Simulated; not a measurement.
Values are calculated unless marked as measured or tabulated.
Question: These are the eigenvalues of the occupied orbitals of an atom or ion with whole-number occupations (eV). Code: a radial shooting solver on a logarithmic mesh with Libxc functionals. Model: non-relativistic Kohn-Sham, PBE, spin-polarised, spherical densities, point nucleus.

1s: -151137.3
2s: -27285.65
2p: -26569.12
3s: -7348.954
3p: -6982.884
3d: -6298.375
4s: -2069.938
4p: -1889.362
4d: -1549.723
4f: -1070.875
5s: -503.3141
5p: -424.1813
5d: -280.2341
5f: -95.8822
6s: -78.6297
6p: -52.5686
6d: -12.3252
7s: -4.8530

Which element is it, and in what charge state? The configuration may be excited. Open shells, if any, are filled with parallel spins first.

Answer: Z = 112, copernicium, charge 0: Cn in [Rn] 5f14 6d10 7s2. The list shows which subshells hold electrons but not how many an open one holds; the 1s level, -5554.2 hartree, gives Z - s = 105.4 by -(Z - s)^2/2, which with screening narrows Z to a few neighbours, and the depths of the outer levels then fix element, charge and occupations together.

Cost: the run behind this took 0.54 s (wall time) on one thread (processor not recorded).
